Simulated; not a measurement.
The samarium ion Sm2+, 60 electrons, occupied as [Kr] 4d10 4f6 5s1 5p6 5d1 (not the ground configuration).

Method: Dirac Kohn-Sham, BLYP, spin-unpolarised, spherical densities, point nucleus; open shells are shared between the two j in proportion to 2j + 1; computed with a radial shooting solver on a logarithmic mesh with Libxc functionals.

Energy parts (hartree):
| part | energy |
|---|---|
| total | -10433.0770 |
| kinetic | 11314.0698 |
| electron-nucleus | -25527.9414 |
| Hartree | 4017.4815 |
| exchange-correlation | -236.6870 |

Orbitals (lengths in bohr, moments of r in powers of bohr; <r^-3> diverges for s and p1/2; r(max) is where P^2 peaks):
| orbital | occ. | eigenvalue (hartree) | <r^-3> | <r> | r(max) | small-component weight |
|---|---|---|---|---|---|---|
| 1s1/2 | 2 | -1714.624 | - | 0.02274 | 0.01449 | 5.31e-02 |
| 2s1/2 | 2 | -280.5733 | - | 0.09648 | 0.08230 | 1.17e-02 |
| 2p1/2 | 2 | -265.9791 | - | 0.08072 | 0.06236 | 1.17e-02 |
| 2p3/2 | 4 | -243.8142 | 8891 | 0.08735 | 0.06799 | 1.09e-02 |
| 3s1/2 | 2 | -61.93839 | - | 0.2545 | 0.2339 | 3.66e-03 |
| 3p1/2 | 2 | -55.65984 | - | 0.2442 | 0.2209 | 3.60e-03 |
| 3p3/2 | 4 | -51.17219 | 1856 | 0.2569 | 0.2329 | 3.38e-03 |
| 3d3/2 | 4 | -40.28459 | 309.6 | 0.2286 | 0.1857 | 3.26e-03 |
| 3d5/2 | 6 | -39.30974 | 277.4 | 0.2326 | 0.1890 | 3.19e-03 |
| 4s1/2 | 2 | -12.79571 | - | 0.5792 | 0.5397 | 1.15e-03 |
| 4p1/2 | 2 | -10.38982 | - | 0.5934 | 0.5455 | 1.08e-03 |
| 4p3/2 | 4 | -9.40445 | 408.3 | 0.6224 | 0.5712 | 9.99e-04 |
| 4d3/2 | 4 | -5.44643 | 57.25 | 0.6649 | 0.5829 | 8.39e-04 |
| 4d5/2 | 6 | -5.27047 | 50.63 | 0.6753 | 0.5913 | 8.18e-04 |
| 5s1/2 | 1 | -2.18122 | - | 1.395 | 1.255 | 2.47e-04 |
| 5p1/2 | 2 | -1.52480 | - | 1.563 | 1.369 | 1.97e-04 |
| 5p3/2 | 4 | -1.38772 | 56.18 | 1.651 | 1.443 | 1.77e-04 |
| 4f5/2 | 2.57143 | -0.70865 | 6.486 | 0.9539 | 0.6101 | 4.51e-04 |
| 4f7/2 | 3.42857 | -0.68805 | 6.259 | 0.9676 | 0.6152 | 4.43e-04 |
| 5d3/2 | 0.4 | -0.56153 | 3.836 | 2.428 | 1.950 | 8.10e-05 |
| 5d5/2 | 0.6 | -0.55001 | 3.352 | 2.472 | 1.988 | 7.81e-05 |

The highest occupied level is 5d5/2 at -14.966 eV. Summed over all electrons, <r^2> = 44.30 bohr^2, which gives a Langevin (diamagnetic) susceptibility term of -35.1 x 10^-6 cm^3/mol. The density falls to 0.001 e/bohr^3 at r = 3.81 bohr.

Cost: the run behind this needed 0.23 s of wall time on one thread (processor not recorded).
